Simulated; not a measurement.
Values are calculated unless marked as measured or tabulated.
The mean radii <r> (bohr) of the occupied orbitals of an atom or ion are listed with their occupations. Level of theory: scalar-relativistic Kohn-Sham, r2SCAN, spin-unpolarised, spherical densities, finite nucleus; meta-GGA in the generalised Kohn-Sham scheme; Fermi nuclear charge, rms radius of each element as measured or else 0.836 A^(1/3) + 0.57 fm (a radial shooting solver on a logarithmic mesh with Libxc functionals).

orbital  occ.      <r>
1s          2  0.01363
2s          2  0.05614
2p          4  0.05190

Name the element and its charge.

Answer. Z = 92, uranium, charge +84: U84+ in [He] 2s2 2p4. The 1s radius gives Z: for a bare nucleus <r> = (2 gamma + 1)/(2Z) with gamma = sqrt(1 - (Z/c)^2), 0.01349 bohr for Z = 92, and screening makes it slightly larger (0.01363 here). The occupations add up to 8, and the charge is Z minus that.

Cost: the run behind this needed 0.06 s of wall time on one thread (processor not recorded).
